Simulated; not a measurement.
Results of a calculation; reference values are marked as such.
Species: the iodine ion I4+. Configuration: [Kr] 4d10 5s2 5p1. Code: a radial shooting solver on a logarithmic mesh with Libxc functionals. Model: scalar-relativistic Kohn-Sham, PBEsol, spin-polarised, spherical densities, point nucleus; open shells are filled with parallel spins first (spin-orbit coupling, left out, can overturn this in heavy ions).

Unscreened Slater integrals over Kohn-Sham orbitals (eV). They are taken over the spin-up orbitals.

F0(5p,5p): 12.078
F2(5p,5p): 6.6122
F0(5p,5s): 12.791
G1(5p,5s): 8.6420
F0(5p,4d): 14.897
F2(5p,4d): 4.4718
G1(5p,4d): 1.4384
G3(5p,4d): 1.3559
F0(5p,4p): 15.163
F2(5p,4p): 3.9029
G0(5p,4p): 0.79311
G2(5p,4p): 1.0250
F0(5s,5s): 13.704
F0(5s,4d): 16.584
G2(5s,4d): 2.1473
F0(5s,4p): 16.933
G1(5s,4p): 1.2839
F0(4d,4d): 26.868
F2(4d,4d): 13.616
F4(4d,4d): 9.0410
F0(4d,4p): 28.679
F2(4d,4p): 14.591
G1(4d,4p): 18.572
G3(4d,4p): 11.513
F0(4p,4p): 30.921
F2(4p,4p): 16.231

Derived for the open shells (J is the average intra-shell exchange parameter used in DFT+U). 5p: J = F2/5 = 1.322 eV.

The run behind this took 0.19 s (wall time) on one thread (processor not recorded).
